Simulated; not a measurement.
All values below come from an electronic-structure code with LC-ωPBE/cc-pVTZ // PBE0-D3(BJ)/def2-TZVP.

Input:
```yaml
crystal:
  periodic: [false, false, false]
  atoms:
    - { symbol: Al, position_ang: [2.429406, -0.24204, 0.572713] }
    - { symbol: Ge, position_ang: [0.331785, 0.968732, 0.468666] }
    - { symbol: Si, position_ang: [-1.876544, 0.238231, -0.043262] }
    - { symbol: H, position_ang: [2.445735, -1.799708, 0.266398] }
    - { symbol: H, position_ang: [3.735175, 0.571491, 0.945918] }
    - { symbol: H, position_ang: [-2.787903, 1.412005, -0.083199] }
    - { symbol: H, position_ang: [-2.365988, -0.709568, 0.994812] }
    - { symbol: H, position_ang: [-1.911661, -0.43914, -1.368467] }
basis:
  gaussian: { orbitals: cc-pVTZ }
hamiltonian:
  xc: lc_wpbe
magnetization:
  spin_polarized: true
  initial_magnetization: 2
```

Output:

```
WARN dft: RAYON_NUM_THREADS=2 ignored (pool sized by the plan → 2); use --threads N
Functional definition: LC-wPBE
1205 factors; their error is unknown
411 factors; integrals over basis functions are off by at most 3.4e-5 eV
mean field evaluation 1: about -71060.6961 eV, gradient 1.1e1 eV
mean field evaluation 2: about -71061.5889 eV, gradient 7.1e0 eV
mean field evaluation 4: about -71061.8055 eV, gradient 4.9e-1 eV
mean field evaluation 8: about -71061.8110 eV, gradient 5.4e-2 eV
mean field evaluation 16: about -71061.7802 eV, gradient 5.4e-4 eV
mean field -71061.78019854 eV, -2611.4722548918 hartree, gradient 7.5e-5 eV, S^2 2.009791; 0 other end points of the search recorded, 0 dependent functions left out
reference -71061.78019855 eV, -2611.4722548921 hartree; 33, 31 occupied and 148, 150 virtual orbitals, 1205 factors
Total energy: -71061.78019855 eV, -2611.4722548921 hartree
```
